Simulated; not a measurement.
Md58+, 43 electrons, occupied as [Kr] 4d7. Calculated with a radial shooting solver on a logarithmic mesh with Libxc functionals: scalar-relativistic Kohn-Sham, exchange-only LDA, spin-polarised, spherical densities, point nucleus; open shells are filled with parallel spins first (spin-orbit coupling, left out, can overturn this in heavy ions).

Normalised radial functions P(r) = r R(r), r in bohr:

r,4p down
0.001198,0.0241
0.001362,0.0294
0.001535,0.0354
0.001745,0.0431
0.001983,0.0525
0.002254,0.0639
0.002541,0.0767
0.002888,0.0931
0.003283,0.1129
0.003701,0.1349
0.004207,0.1628
0.004781,0.1958
0.005434,0.2348
0.006127,0.2773
0.006963,0.3296
0.007914,0.3896
0.008923,0.4529
0.01014,0.5276
0.01153,0.6089
0.0131,0.6948
0.01477,0.7768
0.01679,0.8612
0.01908,0.9364
0.02151,0.9908
0.02445,1.0220
0.02779,1.0137
0.03158,0.9535
0.03561,0.8393
0.04047,0.6477
0.046,0.3816
0.05186,0.0704
0.05895,-0.3086
0.067,-0.7022
0.07614,-1.0606
0.08585,-1.3102
0.09758,-1.4236
0.1109,-1.3268
0.125,-1.0206
0.1421,-0.4774
0.1615,0.2270
0.1836,0.9827
0.207,1.6165
0.2352,2.0904
0.2674,2.2731
0.3015,2.1688
0.3426,1.8241
0.3894,1.3519
0.4426,0.8779
0.499,0.5146
0.5672,0.2503
0.6446,0.1025
0.7268,0.0372
0.826,0.0103
0.9388,0.0022
1.067,0.0004
1.203,0.0001
1.367,0.0000

4p down: eigenvalue -4203.7 eV, 2 radial nodes at r = 0.0532, 0.155 bohr, <r> = 0.275 bohr, 90 % of the charge inside 0.392 bohr.

Run time: the calculation behind this took 0.21 s of wall time on one thread (processor not recorded).
